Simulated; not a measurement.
Cost and result up the ladder for the cluster ScC₄ (5 atoms). The state is a doublet with charge 0. Geometry: PBE0-D4/def2-SVP.

```xyz
5

Sc    0.590    0.047   -0.186
C    -1.381   -0.636   -1.075
C     0.557    1.270    1.443
C     0.788    0.086    1.844
C    -0.554   -0.767   -2.026
```

The program on 4 threads of Intel Xeon 6975P-C on a shared host. Times are rough, and most runs start from the orbitals of an earlier one. r2SCAN0-D4/def2-TZVP serves as the yardstick here, not as an exact answer. Binding counts from free atoms at the same level (Sc doublet, C triplet; other spins of the atoms weren't run), without zero-point energy or a counterpoise term.

Correlated methods freeze 9 core orbitals; core or outer-core shells of Sc are correlated, in sets that lack core-valence functions. In CCSD on the charge 0 doublet the largest single amplitude is 0.20, so its Hartree–Fock determinant may place the open shell otherwise than the density functionals do. No other spin state of charge 0 was run. Another isomer (doublet) lies 2.54 eV lower at PBE0-D4/def2-TZVP; other spin states weren't run for this one.

Correlated methods converge slowly with the basis.

```csv
level,functions,wall time
BLYP-D4/def2-TZVP,169,1.9 s
PBE0-D4/def2-TZVP,169,2.9 s
r2SCAN0-D4/def2-TZVP,169,5 s
CCSD(T)/def2-TZVPP,188,74 s
```

Q: Estimate what each level gives for the binding energy per atom (eV).

A: 
```tsv
level	binding energy per atom (eV)	difference from r2SCAN0-D4/def2-TZVP (eV)	remarks
BLYP-D4/def2-TZVP	4.82	0.29	–
PBE0-D4/def2-TZVP	4.75	0.21	–
r2SCAN0-D4/def2-TZVP	4.54	0.00	–
CCSD(T)/def2-TZVPP	4.56	0.02	large T1 (0.060), spin-contaminated (⟨S²⟩ 1.05)
```
